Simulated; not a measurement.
`[SiH3][O][Ga]([O][SiH3])[O][SiH3]` and `[SiH3]OB(O[SiH3])O[SiH3]` differ in one element.

PBE0-D4/def2-TZVP geometries, multiplicity 1. Each molecule was computed in one conformer, which needn't be the lowest.

Scalar relativity is left out up to krypton.

| property | `[SiH3][O][Ga]([O][SiH3])[O][SiH3]` |
| --- | --- |
| HOMO–LUMO gap (B3LYP/def2-TZVPP) / eV | 6.82 |
| size of the dipole moment (PBE/def2-TZVPP) / D | 0.00 |
| LUMO energy (PBE/def2-TZVPP) / eV | -2.46 |
| zero-point energy (PBE0-D4/def2-TZVP) / kJ/mol | 232.0 |
| HOMO–LUMO gap (ωB97M-V/def2-TZVPP) / eV | 11.41 |
| ideal-gas entropy at 298 K and 1 bar (rigid rotor, harmonic PBE0-D4/def2-TZVP) / J/(mol·K) | 529 |

Problem. Give the same properties after the change, and the shifts. (Best estimate.)

Solution. The program gave:
| property | `[SiH3]OB(O[SiH3])O[SiH3]` | shift |
| --- | --- | --- |
| HOMO–LUMO gap (B3LYP/def2-TZVPP) / eV | 8.36 | 1.54 |
| size of the dipole moment (PBE/def2-TZVPP) / D | 0.00 | 0.00 |
| LUMO energy (PBE/def2-TZVPP) / eV | -1.08 | 1.38 |
| zero-point energy (PBE0-D4/def2-TZVP) / kJ/mol | 250.3 | 18.3 |
| HOMO–LUMO gap (ωB97M-V/def2-TZVPP) / eV | 12.69 | 1.28 |
| ideal-gas entropy at 298 K and 1 bar (rigid rotor, harmonic PBE0-D4/def2-TZVP) / J/(mol·K) | 452 | -77 |

With PBE0 the HOMO falls by 0.19 eV and the LUMO rises by 1.27 eV, so the gap widens by about 1.46 eV. PBE moves the HOMO by -0.19 eV and ωB97M-V by -0.19 eV. Modes under 60 cm⁻¹, often nearly free rotors, make the harmonic entropy too high.

B3LYP here is the variant with VWN-RPA as its local correlation; programs differ in this.

Wall times of runs on species here (16 atoms): PBE0-D4/def2-TZVPP single point (2 runs), 3.9 to 4.1 s each; B97M-V/def2-TZVPP single point (2 runs), 4.5 to 5.5 s each; wB97M-V/def2-TZVPP single point (2 runs), 9.5 to 16 s each; PBE0-D4/def2-TZVP relaxation (2 runs), 18 to 78 s each; PBE0-D4/def2-TZVP vibrational analysis (2 runs), 2.1 to 4.2 min each. They ran on one NVIDIA H100 GPU, with 2 threads of AMD EPYC 7R13. The hosts and some GPUs were shared, and the program was a development build.
